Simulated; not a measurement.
Species: Np III. Configuration: [Rn] 5f3.5 7s1.5 (fractional occupations, a model configuration).

All-electron calculation, Dirac Kohn-Sham, PBEsol, spin-unpolarised, spherical densities, finite nucleus; open shells are shared between the two j in proportion to 2j + 1; Fermi nuclear charge, rms radius 5.7436 fm. Program: a radial shooting solver on a logarithmic mesh with Libxc functionals.

Energy parts (eV):
| part | energy |
|---|---|
| total | -785109.07 |
| kinetic | 965563.26 |
| electron-nucleus | -2028359.25 |
| Hartree | 290758.75 |
| exchange-correlation | -13071.83 |

Orbitals (lengths in bohr, moments of r in powers of bohr; <r^-3> diverges for s and p1/2; r(max) is where P^2 peaks):
orbital  occ.  eigenvalue (eV)    r(max)      <r^2>  <r^-3>
1s1/2       2        -118715.6  0.007975  0.0002543       -
2s1/2       2        -22280.85   0.04779   0.003739       -
2p1/2       2        -21518.98   0.03398   0.002566       -
2p3/2       4        -17482.50   0.04304   0.003730   36740
3s1/2       2        -5658.972    0.1349    0.02419       -
3p1/2       2        -5306.687    0.1247    0.02168       -
3p3/2       4        -4374.116    0.1427    0.02779    9154
3d3/2       4        -3808.690    0.1096    0.02082    1631
3d5/2       6        -3620.478    0.1144    0.02244    1247
4s1/2       2        -1465.183    0.3001     0.1119       -
4p1/2       2        -1304.887    0.2958     0.1114       -
4p3/2       4        -1060.318    0.3306     0.1387    2429
4d3/2       4        -803.0715    0.3181     0.1377   407.0
4d5/2       6        -758.2148    0.3281     0.1464   302.7
4f5/2       6        -419.8789    0.2783     0.1392   75.22
4f7/2       8        -408.0770    0.2826     0.1434   70.29
5s1/2       2        -342.0728    0.6218     0.4776       -
5p1/2       2        -279.0792    0.6388     0.5173       -
5p3/2       4        -220.2315    0.7108     0.6444   582.2
5d3/2       4        -127.4439    0.7661     0.8115   81.10
5d5/2       6        -118.6662    0.7896     0.8657   59.46
6s1/2       2         -66.9702     1.316      2.274       -
6p1/2       2         -48.3079     1.429      2.811       -
6p3/2       4         -38.2131     1.617      3.646   96.45
5f5/2     1.5         -22.1039     1.003      2.100   6.967
5f7/2       2         -21.0682     1.023      2.211   6.353
7s1/2     1.5         -16.7555     3.065      12.42       -

The highest occupied level is 7s1/2 at -16.756 eV. The density falls to 0.001 e/bohr^3 at r = 4.54 bohr. Summed over all electrons, <r^2> = 68.83 bohr^2, which gives a Langevin (diamagnetic) susceptibility term of -54.5 x 10^-6 cm^3/mol. The electron density at the nucleus is 6.746e+06 e/bohr^3.

Cost: the run behind this took 0.18 s of wall time on one thread (processor not recorded).
